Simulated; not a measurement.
Isolated molecules relaxed with PBE0-D4/def2-TZVP; ΔE leaves out vibrations. CCSD(T)/CBS adds triple-zeta CCSD(T) − MP2 to the extrapolated MP2 energy (def2 sets, frozen cores). This one scheme is used for every species. Functionals use def2-TZVPP. One conformer a species, not always the lowest.

`CC(=O)OB(Cl)Cl` + NH₃ → `NB(Cl)Cl` + acetic acid  (ligand exchange at a B–O bond)

| level | ΔE (kJ/mol) | difference from CCSD(T)/CBS |
| --- | --- | --- |
| r2SCAN-D4 | -41.1 | -3.4 |
| BHLYP-D4 | -39.7 | -2.0 |
| ωB97X-V | -41.5 | -3.8 |
| PBE-QIDH | -44.8 | -7.1 |
| revPBE | -46.8 | -9.1 |
| r2SCAN0 | -45.0 | -7.3 |
| MP2/def2-TZVPP | -38.3 | -0.6 |
| CCSD/def2-TZVPP | -38.4 | -0.7 |
| CCSD(T)/def2-TZVPP | -36.5 | 1.2 |
| SCS-MP2/def2-QZVPP | -38.2 | -0.5 |
| CCSD(T)/CBS | -37.7 | 0 |

Largest T1 diagnostic among the species: 0.015.

Leaving LDA and LC-ωPBE aside and taking each functional with its dispersion term where it has one, the values, not all of them listed here, spread over 9.1 kJ/mol, from HSE06-D4 to B97M-V. The D4 term adds +5.7 kJ/mol with B3LYP and +3.6 kJ/mol with PBE0; it sums over pairs of atoms, weighted by their polarisabilities, and B3LYP, whose exchange is more repulsive, gets the larger term. In def2-TZVPP, CCSD(T) changes the Hartree–Fock value by +6.4 kJ/mol (the triples alone add +1.8 kJ/mol) and MP2 changes it by +4.6 kJ/mol.

B3LYP here is the variant with VWN-RPA as its local correlation; programs differ in this.

CCSD(T)/CBS has its own doubt, a few kJ/mol and more with outer-core shells, so smaller differences from it don't rank the levels.

Wall-clock times of runs on species here (4 to 10 atoms): BHLYP-D4/def2-TZVPP single point (4 runs), 0.97 to 5 s each; r2SCAN-D4/def2-TZVPP single point (4 runs), 1.4 to 7 s each; MP2/def2-QZVPP single point (3 runs), 8.5 to 33 s each; PBE0-D4/def2-TZVP vibrational analysis (4 runs), 7.5 s to 4 min each. They ran on 2 to 4 threads of AMD EPYC 7R13 or Arm Neoverse V2 (where recorded). Some hosts were shared with other jobs. The program was a development build.
